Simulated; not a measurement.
Coherent X-ray form factor from a spherical all-electron density. All-electron calculation, Dirac Kohn-Sham, OLYP, spin-unpolarised, spherical densities, finite nucleus; Fermi nuclear charge, rms radius of each element as measured or else 0.836 A^(1/3) + 0.57 fm. Program: a radial shooting solver on a logarithmic mesh with Libxc functionals.

sin(theta)/lambda (1/angstrom)  f0 (electrons)
0.05                                    95.026
0.1                                     92.298
0.15                                    88.308
0.2                                     83.640
0.25                                    78.793
0.3                                     74.107
0.4                                     65.820
0.5                                     59.076
0.6                                     53.540
0.8                                     44.877
1                                       38.377
1.25                                    32.133
1.5                                     27.111
2                                       19.690

The species is in the configuration that NIST lists as its ground one. Which atom or ion scatters so?

Answer. The californium ion Cf2+, [Rn] 5f10. Extrapolating in s^2 from the first two rows gives f0(0) = 95.9, near the electron count 96; among species with that count, the fall with angle is slower the higher Z, and the table is that of Z = 98; from so few rows the species is fixed only to a neighbour or two.

Time and hardware: the calculation behind this took 0.21 s of wall time on one thread (processor not recorded).
